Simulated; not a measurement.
Reaction (hydrogenolysis of a C–Si bond): `N=CC(F)[SiH3]` + H₂ → `N=CCF` + SiH₄

Calculated with an electronic-structure code (gas phase, PBE0-D4/def2-TZVP geometries, no zero-point term in ΔE). CBS: MP2 limit from def2 TZ/QZ plus the TZ coupled-cluster correction, frozen cores. This one scheme is used for every species. DFT in def2-TZVPP. Each species was taken in one conformer, which may not be the lowest.

```csv
level,ΔE (kJ/mol),difference from CCSD(T)/CBS
BLYP-D4,-40.4,5.9
B97M-V,-53.0,-6.7
PBE0-D4,-47.7,-1.4
r2SCAN0-D4,-49.2,-2.9
B2PLYP,-53.7,-7.4
revPBE,-50.3,-4.0
HF/def2-SVP,-85.9,-39.6
CCSD(T)/def2-SVP,-62.9,-16.6
SCS-MP2/def2-TZVPP,-51.6,-5.3
CCSD(T)/def2-TZVPP,-50.7,-4.4
CCSD(T)/CBS,-46.3,0
```

Task: What do rigid-rotor, harmonic-oscillator terms from PBE0-D4/def2-TZVP frequencies (298.15 K, 1 bar) make of the CCSD(T)/CBS value? (Estimate.)

Result: the program gave: ΔZPE = +18.4 kJ/mol, ΔH = -32.5 kJ/mol, ΔS = 15 J/(mol·K), ΔG = -37.1 kJ/mol.

Largest T1 diagnostic among the species: 0.013.

The D4 term adds +11.0 kJ/mol with B3LYP and +6.1 kJ/mol with PBE0; it sums over pairs of atoms, weighted by their polarisabilities, and B3LYP, whose exchange is more repulsive, gets the larger term. In def2-TZVPP, CCSD(T) changes the Hartree–Fock value by +26.8 kJ/mol (the triples alone add +5.6 kJ/mol) and MP2 changes it by +32.1 kJ/mol.

CCSD(T)/CBS has its own doubt, a few kJ/mol and more with outer-core shells, so smaller differences from it don't rank the levels.

B3LYP here is the variant with VWN-RPA as its local correlation; programs differ in this.

Wall times of runs on species here (2 to 11 atoms): BLYP-D4/def2-TZVPP single point (4 runs), 0.1 to 1.8 s each; PBE0-D4/def2-TZVPP single point (4 runs), 0.05 to 2.3 s each; PBE0-D4/def2-TZVP relaxation (4 runs), 0.15 to 20 s each; PBE0-D4/def2-TZVP vibrational analysis (4 runs), 0.15 s to 2.4 min each. They ran on 2 to 4 threads of Arm Neoverse V2 (where recorded). Some hosts were shared with other jobs. The program was a development build.
